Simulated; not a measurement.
Species: the plutonium ion Pu9+. Configuration: [Hg] 5f3 6p2.

All-electron calculation, scalar-relativistic Kohn-Sham, LB94 model potential, spin-polarised, spherical densities, finite nucleus; open shells are filled with parallel spins first (spin-orbit coupling, left out, can overturn this in heavy ions); Fermi nuclear charge, rms radius 5.8948 fm. Program: a radial shooting solver on a logarithmic mesh with Libxc functionals.

Energy parts (hartree):
| part | energy |
|---|---|
| kinetic | 35083.7168 |
| electron-nucleus | -74697.5156 |
| Hartree | 10569.4574 |
(The LB94 potential has no energy functional, so no total or exchange-correlation energy is given.)

Orbitals (lengths in bohr, moments of r in powers of bohr; <r^-3> diverges for s and p1/2):
| orbital | occ. | eigenvalue (hartree) | <r^2> | <1/r> | <r^-3> |
|---|---|---|---|---|---|
| 1s up | 1 | -4508.599 | 0.0002457 | 127.6 | - |
| 1s down | 1 | -4508.599 | 0.0002457 | 127.6 | - |
| 2s up | 1 | -854.9923 | 0.003657 | 30.10 | - |
| 2s down | 1 | -854.9899 | 0.003657 | 30.10 | - |
| 2p up | 3 | -706.4921 | 0.003305 | 24.87 | 52380 |
| 2p down | 3 | -706.4885 | 0.003305 | 24.87 | 52380 |
| 3s up | 1 | -221.4755 | 0.02342 | 11.07 | - |
| 3s down | 1 | -221.4681 | 0.02342 | 11.07 | - |
| 3p up | 3 | -180.4614 | 0.02530 | 9.611 | 12800 |
| 3p down | 3 | -180.4531 | 0.02530 | 9.612 | 12800 |
| 3d up | 5 | -145.8791 | 0.02110 | 8.899 | 1396 |
| 3d down | 5 | -145.8732 | 0.02110 | 8.899 | 1396 |
| 4s up | 1 | -60.94542 | 0.1079 | 4.829 | - |
| 4s down | 1 | -60.92881 | 0.1080 | 4.828 | - |
| 4p up | 3 | -47.59676 | 0.1265 | 4.229 | 3384 |
| 4p down | 3 | -47.58497 | 0.1265 | 4.227 | 3381 |
| 4d up | 5 | -34.48620 | 0.1373 | 3.826 | 338.8 |
| 4d down | 5 | -34.47646 | 0.1374 | 3.825 | 338.4 |
| 4f up | 7 | -20.73608 | 0.1341 | 3.495 | 76.96 |
| 4f down | 7 | -20.72443 | 0.1342 | 3.494 | 76.91 |
| 5s up | 1 | -17.52643 | 0.4512 | 2.220 | - |
| 5s down | 1 | -17.52282 | 0.4510 | 2.221 | - |
| 5p up | 3 | -13.28671 | 0.5737 | 1.908 | 842.8 |
| 5p down | 3 | -13.27903 | 0.5736 | 1.909 | 844.1 |
| 5d up | 5 | -8.92431 | 0.7735 | 1.602 | 70.30 |
| 5d down | 5 | -8.91491 | 0.7725 | 1.603 | 70.42 |
| 6s up | 1 | -6.46119 | 1.869 | 1.029 | - |
| 6s down | 1 | -6.43663 | 1.853 | 1.035 | - |
| 6p up | 2 | -5.21789 | 2.485 | 0.8768 | 199.4 |
| 6p down | 0 | -5.17795 | 2.465 | 0.8829 | 203.4 |
| 5f up | 3 | -4.84689 | 1.365 | 1.179 | 9.665 |
| 5f down | 0 | -4.82954 | 1.350 | 1.184 | 9.775 |

The highest occupied level is 5f up at -131.89 eV. The configuration is held as typed, so some empty levels lie below it. The electron density at the nucleus is 8.039e+06 e/bohr^3 (large components only). Spin moment in Bohr magnetons: 5. The spin density at the nucleus is -36.50 e/bohr^3 (1s -4.21, 2s 4.77, 3s -6.13, 4s 17.05, 5s -16.16, 6s -31.83).

The run behind this took 0.65 s (wall time) on one thread (processor not recorded).
